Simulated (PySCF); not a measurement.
PySCF input for Si(F)2(vinyl)(OH) (C2H4F2OSi), SMILES C=C[Si](O)(F)F, PBE/def2-TZVP. Geometry optimised at B3LYP-D3(BJ)/def2-SVP. This is a generated structure with no PubChem entry under its InChIKey; it may be hypothetical. Other conformers were not sampled.

```python
import numpy as np
from pyscf import gto, scf, dft, lo
from pyscf.data import radii
from pyscf.prop.polarizability import rks as pol

mol = gto.M(
    atom='''
    C    -0.05662943    2.43390554   -0.00000000
    C     0.72291399    1.34362611   -0.00000000
    Si    0.02419697   -0.35364912    0.00000000
    O    -1.61347839   -0.26017506    0.00000000
    F     0.53747404   -1.21257836   -1.27268961
    F     0.53747404   -1.21257836    1.27268961
    H    -1.14849286    2.35519607   -0.00000000
    H     0.36259807    3.44597096   -0.00000000
    H     1.81298827    1.46663307   -0.00000000
    H    -2.13026400   -1.07409125    0.00000000
    ''',
    basis='def2-TZVP',
    charge=0,
    spin=0,
    symmetry=True,
    max_memory=1600,
    verbose=4,
)
mf = dft.RKS(mol, xc='pbe').density_fit(auxbasis='def2-universal-jkfit')
mf.grids.level = 3
mf.conv_tol = 1e-10
mf.max_cycle = 100
mf.kernel()
mf.analyze()

# [left out here: the lines that compute and print the populations, bond orders and multipoles]
```

Program output:

```
PySCF version 2.14.0

[INPUT] verbose = 4
[INPUT] num. atoms = 10
[INPUT] num. electrons = 56
[INPUT] charge = 0
[INPUT] spin (= nelec alpha-beta = 2S) = 0
[INPUT] symmetry True subgroup None
[INPUT] Mole.unit = angstrom
[INPUT] Symbol           X                Y                Z      unit          X                Y                Z       unit  Magmom
[INPUT]  1 C     -0.056629430000   2.433905540000   0.000000000000 AA   -0.107014113290   4.599414883662   0.000000000000 Bohr   0.0
[INPUT]  2 C      0.722913990000   1.343626110000   0.000000000000 AA    1.366109452717   2.539085361715   0.000000000000 Bohr   0.0
[INPUT]  3 Si     0.024196970000  -0.353649120000   0.000000000000 AA    0.045725646344  -0.668299980993   0.000000000000 Bohr   0.0
[INPUT]  4 O     -1.613478390000  -0.260175060000   0.000000000000 AA   -3.049032265004  -0.491659607842   0.000000000000 Bohr   0.0
[INPUT]  5 F      0.537474040000  -1.212578360000  -1.272689610000 AA    1.015678734664  -2.291441004974  -2.405034804480 Bohr   0.0
[INPUT]  6 F      0.537474040000  -1.212578360000   1.272689610000 AA    1.015678734664  -2.291441004974   2.405034804480 Bohr   0.0
[INPUT]  7 H     -1.148492860000   2.355196070000   0.000000000000 AA   -2.170336961418   4.450675541952   0.000000000000 Bohr   0.0
[INPUT]  8 H      0.362598070000   3.445970960000   0.000000000000 AA    0.685211045596   6.511941347605   0.000000000000 Bohr   0.0
[INPUT]  9 H      1.812988270000   1.466633070000   0.000000000000 AA    3.426051297349   2.771534827530   0.000000000000 Bohr   0.0
[INPUT] 10 H     -2.130264000000  -1.074091250000   0.000000000000 AA   -4.025615533020  -2.029738295292   0.000000000000 Bohr   0.0

nuclear repulsion = 314.922200842335
point group symmetry = Cs
symmetry origin: [6.74902198e-10 3.71196191e-09 0.00000000e+00]
symmetry axis x: [ 1.00000000e+00  8.18741564e-10 -3.74796442e-19]
symmetry axis y: [ 8.18741564e-10 -1.00000000e+00  5.14523655e-18]
[...]
MO #188 (A" #67), energy= 6.72782956867725 occ= 0
MO #189 (A' #122), energy= 6.7289499378738 occ= 0
MO #190 (A' #123), energy= 6.73524531262222 occ= 0
MO #191 (A" #68), energy= 6.74665626329646 occ= 0
MO #192 (A' #124), energy= 6.74867329116054 occ= 0
MO #193 (A' #125), energy= 6.77415046472854 occ= 0
MO #194 (A" #69), energy= 6.78783095104942 occ= 0
MO #195 (A" #70), energy= 6.79196040472247 occ= 0
MO #196 (A' #126), energy= 6.82068448379447 occ= 0
MO #197 (A' #127), energy= 6.88616540224904 occ= 0
MO #198 (A' #128), energy= 6.92121329616692 occ= 0
MO #199 (A" #71), energy= 7.12050087156094 occ= 0
MO #200 (A' #129), energy= 7.12224184004666 occ= 0
MO #201 (A" #72), energy= 8.14824288711378 occ= 0
MO #202 (A" #73), energy= 8.15421395969316 occ= 0
MO #203 (A' #130), energy= 8.18602150372971 occ= 0
MO #204 (A' #131), energy= 8.22598382457715 occ= 0
MO #205 (A" #74), energy= 8.40891934749039 occ= 0
MO #206 (A' #132), energy= 8.42529744720478 occ= 0
MO #207 (A" #75), energy= 8.45619458412235 occ= 0
MO #208 (A' #133), energy= 8.52355028589861 occ= 0
MO #209 (A' #134), energy= 8.56397175717927 occ= 0
MO #210 (A" #76), energy= 8.67205181292268 occ= 0
MO #211 (A' #135), energy= 11.8014007140532 occ= 0
MO #212 (A' #136), energy= 21.7236628810751 occ= 0
MO #213 (A' #137), energy= 22.2457571089589 occ= 0
MO #214 (A' #138), energy= 43.088360782751 occ= 0
MO #215 (A' #139), energy= 56.436018890669 occ= 0
MO #216 (A" #77), energy= 56.4685193130943 occ= 0
 ** Mulliken pop on meta-lowdin orthogonal AOs  **
 ** Mulliken pop  **
pop of  0 C 1s            1.99985
pop of  0 C 2s            1.03528
pop of  0 C 3s            0.00362
pop of  0 C 4s            0.00060
pop of  0 C 5s            0.00006
pop of  0 C 2px           1.11537
pop of  0 C 2py           1.09154
pop of  0 C 2pz           0.92409
pop of  0 C 3px           0.00448
pop of  0 C 3py           0.00445
pop of  0 C 3pz           0.00133
pop of  0 C 4px           0.00044
pop of  0 C 4py           0.00083
pop of  0 C 4pz           0.00051
pop of  0 C 3dxy          0.00177
pop of  0 C 3dyz          0.00039
pop of  0 C 3dz^2         0.00198
pop of  0 C 3dxz          0.00013
pop of  0 C 3dx2-y2       0.00096
pop of  0 C 4dxy          0.00013
pop of  0 C 4dyz          0.00004
pop of  0 C 4dz^2         0.00006
pop of  0 C 4dxz          0.00005
pop of  0 C 4dx2-y2       0.00046
pop of  0 C 4f-3          0.00020
pop of  0 C 4f-2          0.00001
pop of  0 C 4f-1          0.00045
pop of  0 C 4f+0          0.00017
pop of  0 C 4f+1          0.00044
pop of  0 C 4f+2          0.00000
pop of  0 C 4f+3          0.00101
pop of  1 C 1s            1.99985
pop of  1 C 2s            1.06575
pop of  1 C 3s            0.00340
pop of  1 C 4s            0.00203
pop of  1 C 5s            0.00022
pop of  1 C 2px           1.12853
pop of  1 C 2py           1.16318
pop of  1 C 2pz           1.01392
pop of  1 C 3px           0.00331
pop of  1 C 3py           0.00340
pop of  1 C 3pz           0.00230
pop of  1 C 4px           0.00076
pop of  1 C 4py           0.00170
pop of  1 C 4pz           0.00025
pop of  1 C 3dxy          0.00204
pop of  1 C 3dyz          0.00064
pop of  1 C 3dz^2         0.00264
pop of  1 C 3dxz          0.00057
pop of  1 C 3dx2-y2       0.00108
pop of  1 C 4dxy          0.00037
pop of  1 C 4dyz          0.00047
pop of  1 C 4dz^2         0.00021
pop of  1 C 4dxz          0.00005
pop of  1 C 4dx2-y2       0.00066
pop of  1 C 4f-3          0.00031
pop of  1 C 4f-2          0.00001
pop of  1 C 4f-1          0.00066
pop of  1 C 4f+0          0.00036
pop of  1 C 4f+1          0.00055
pop of  1 C 4f+2          0.00007
pop of  1 C 4f+3          0.00110
pop of  2 Si 1s           1.99998
pop of  2 Si 2s           1.99957
pop of  2 Si 3s           0.78502
pop of  2 Si 4s           0.01004
pop of  2 Si 5s           0.00070
pop of  2 Si 2px          1.99980
pop of  2 Si 2py          1.99981
pop of  2 Si 2pz          1.99980
pop of  2 Si 3px          0.50106
pop of  2 Si 3py          0.58118
pop of  2 Si 3pz          0.47167
pop of  2 Si 4px          0.01103
pop of  2 Si 4py          0.01383
pop of  2 Si 4pz          0.01374
pop of  2 Si 5px          0.00269
pop of  2 Si 5py          0.00202
pop of  2 Si 5pz          0.00223
pop of  2 Si 6px          0.00029
pop of  2 Si 6py          0.00022
pop of  2 Si 6pz          0.00022
pop of  2 Si 3dxy         0.01076
pop of  2 Si 3dyz         0.01069
pop of  2 Si 3dz^2        0.01400
pop of  2 Si 3dxz         0.01767
pop of  2 Si 3dx2-y2      0.01117
pop of  2 Si 4dxy         0.00381
pop of  2 Si 4dyz         0.00496
pop of  2 Si 4dz^2        0.00421
pop of  2 Si 4dxz         0.00388
pop of  2 Si 4dx2-y2      0.00465
pop of  2 Si 4f-3         0.00112
pop of  2 Si 4f-2         0.00058
pop of  2 Si 4f-1         0.00080
pop of  2 Si 4f+0         0.00193
pop of  2 Si 4f+1         0.00059
pop of  2 Si 4f+2         0.00160
pop of  2 Si 4f+3         0.00068
pop of  3 O 1s            1.99993
pop of  3 O 2s            1.62885
pop of  3 O 3s            0.00289
pop of  3 O 4s            0.00118
pop of  3 O 5s            0.00012
pop of  3 O 2px           1.57405
pop of  3 O 2py           1.62046
pop of  3 O 2pz           1.86723
pop of  3 O 3px           0.00428
pop of  3 O 3py           0.00296
pop of  3 O 3pz           0.00423
pop of  3 O 4px           0.00146
pop of  3 O 4py           0.00048
pop of  3 O 4pz           0.00026
pop of  3 O 3dxy          0.00270
pop of  3 O 3dyz          0.00128
pop of  3 O 3dz^2         0.00289
pop of  3 O 3dxz          0.00127
pop of  3 O 3dx2-y2       0.00404
pop of  3 O 4dxy          0.00021
pop of  3 O 4dyz          0.00010
pop of  3 O 4dz^2         0.00039
pop of  3 O 4dxz          0.00026
pop of  3 O 4dx2-y2       0.00048
pop of  3 O 4f-3          0.00009
pop of  3 O 4f-2          0.00004
pop of  3 O 4f-1          0.00023
pop of  3 O 4f+0          0.00018
pop of  3 O 4f+1          0.00025
pop of  3 O 4f+2          0.00004
pop of  3 O 4f+3          0.00049
pop of  4 F 1s            1.99995
pop of  4 F 2s            1.84828
pop of  4 F 3s            0.00276
pop of  4 F 4s            0.00051
pop of  4 F 5s            0.00008
pop of  4 F 2px           1.90144
pop of  4 F 2py           1.87816
pop of  4 F 2pz           1.83286
pop of  4 F 3px           0.00174
pop of  4 F 3py           0.00178
pop of  4 F 3pz           0.00080
pop of  4 F 4px           0.00027
pop of  4 F 4py           0.00041
pop of  4 F 4pz           0.00083
pop of  4 F 3dxy          0.00091
pop of  4 F 3dyz          0.00280
pop of  4 F 3dz^2         0.00218
pop of  4 F 3dxz          0.00175
pop of  4 F 3dx2-y2       0.00080
pop of  4 F 4dxy          0.00016
pop of  4 F 4dyz          0.00053
pop of  4 F 4dz^2         0.00038
pop of  4 F 4dxz          0.00031
pop of  4 F 4dx2-y2       0.00015
pop of  4 F 4f-3          0.00001
pop of  4 F 4f-2          0.00006
pop of  4 F 4f-1          0.00009
pop of  4 F 4f+0          0.00004
pop of  4 F 4f+1          0.00004
pop of  4 F 4f+2          0.00005
pop of  4 F 4f+3          0.00001
pop of  5 F 1s            1.99995
pop of  5 F 2s            1.84828
pop of  5 F 3s            0.00276
pop of  5 F 4s            0.00051
pop of  5 F 5s            0.00008
pop of  5 F 2px           1.90144
pop of  5 F 2py           1.87816
pop of  5 F 2pz           1.83286
pop of  5 F 3px           0.00174
pop of  5 F 3py           0.00178
pop of  5 F 3pz           0.00080
pop of  5 F 4px           0.00027
pop of  5 F 4py           0.00041
pop of  5 F 4pz           0.00083
pop of  5 F 3dxy          0.00091
pop of  5 F 3dyz          0.00280
pop of  5 F 3dz^2         0.00218
pop of  5 F 3dxz          0.00175
pop of  5 F 3dx2-y2       0.00080
pop of  5 F 4dxy          0.00016
pop of  5 F 4dyz          0.00053
pop of  5 F 4dz^2         0.00038
pop of  5 F 4dxz          0.00031
pop of  5 F 4dx2-y2       0.00015
pop of  5 F 4f-3          0.00001
pop of  5 F 4f-2          0.00006
pop of  5 F 4f-1          0.00009
pop of  5 F 4f+0          0.00004
pop of  5 F 4f+1          0.00004
pop of  5 F 4f+2          0.00005
pop of  5 F 4f+3          0.00001
pop of  6 H 1s            0.85680
pop of  6 H 2s            0.00519
pop of  6 H 3s            0.00290
pop of  6 H 2px           0.00075
pop of  6 H 2py           0.00006
pop of  6 H 2pz           0.00018
pop of  7 H 1s            0.86302
pop of  7 H 2s            0.00515
pop of  7 H 3s            0.00277
pop of  7 H 2px           0.00015
pop of  7 H 2py           0.00061
pop of  7 H 2pz           0.00017
pop of  8 H 1s            0.85189
pop of  8 H 2s            0.00481
pop of  8 H 3s            0.00269
pop of  8 H 2px           0.00062
pop of  8 H 2py           0.00005
pop of  8 H 2pz           0.00016
pop of  9 H 1s            0.62245
pop of  9 H 2s            0.00698
pop of  9 H 3s            0.00638
pop of  9 H 2px           0.00095
pop of  9 H 2py           0.00103
pop of  9 H 2pz           0.00152
 [note: PySCF takes these on meta-Lowdin orbitals]
 ** Mulliken atomic charges  **
charge of    0C =     -0.19071
charge of    1C =     -0.40037
charge of    2Si =      1.51198
charge of    3O =     -0.72334
charge of    4F =     -0.48014
charge of    5F =     -0.48014
charge of    6H =      0.13411
charge of    7H =      0.12813
charge of    8H =      0.13978
charge of    9H =      0.36069
Dipole moment(X, Y, Z, Debye): -0.96955,  1.18624, -0.00000
Mulliken charges [-0.2257 -0.232   0.7722 -0.4722 -0.2809 -0.2809  0.1446  0.1271  0.1238
  0.3242] spin [0. 0. 0. 0. 0. 0. 0. 0. 0. 0.]
lowdin charges [-0.1741 -0.2775 -0.137  -0.0643  0.0304  0.0304  0.132   0.1247  0.1485
  0.1869] spin [0. 0. 0. 0. 0. 0. 0. 0. 0. 0.]
meta_lowdin charges [-0.1907 -0.4004  1.512  -0.7233 -0.4801 -0.4801  0.1341  0.1281  0.1398
  0.3607] spin [0. 0. 0. 0. 0. 0. 0. 0. 0. 0.]
IAO charges [-0.2484 -0.4906  1.6681 -0.7713 -0.5133 -0.5133  0.163   0.1571  0.17
  0.3787] spin [0. 0. 0. 0. 0. 0. 0. 0. 0. 0.]
bond order C1-C2: Mayer 1.923, Wiberg (Lowdin) 2.202
bond order C1-Si3: Mayer 0.098, Wiberg (Lowdin) 0.287
bond order C2-Si3: Mayer 1.008, Wiberg (Lowdin) 1.090
bond order Si3-O4: Mayer 1.267, Wiberg (Lowdin) 1.701
bond order Si3-F5: Mayer 1.151, Wiberg (Lowdin) 1.702
bond order Si3-F6: Mayer 1.151, Wiberg (Lowdin) 1.702
bond order C1-H7: Mayer 0.937, Wiberg (Lowdin) 0.884
bond order C2-H7: Mayer 0.008, Wiberg (Lowdin) 0.113
bond order C1-H8: Mayer 0.941, Wiberg (Lowdin) 0.890
bond order C2-H8: Mayer 0.010, Wiberg (Lowdin) 0.117
bond order C1-H9: Mayer 0.004, Wiberg (Lowdin) 0.116
bond order C2-H9: Mayer 0.925, Wiberg (Lowdin) 0.831
bond order Si3-H10: Mayer 0.034, Wiberg (Lowdin) 0.108
bond order O4-H10: Mayer 0.873, Wiberg (Lowdin) 1.010
dipole / D [-0.9696  1.1862 -0.    ] traceless quadrupole (Buckingham) / D A [[ 4.2745  7.5733 -0.    ]
 [ 7.5733  4.0822  0.    ]
 [-0.      0.     -8.3567]]
ESP charges [-0.3172 -0.2489  0.8332 -0.6558 -0.2892 -0.2892  0.1917  0.1676  0.1632
  0.4445]
Isotropic polarizability 49.4088236846
Polarizability anisotropy 20.937704017
 [note: both in bohr^3; this anisotropy uses only the diagonal elements in the input frame and leaves out xy = -2.34, so the rotationally invariant value is slightly larger]
```

The calculation finished and met its thresholds.

Cost: about 2.5 core-minutes (a rough figure).
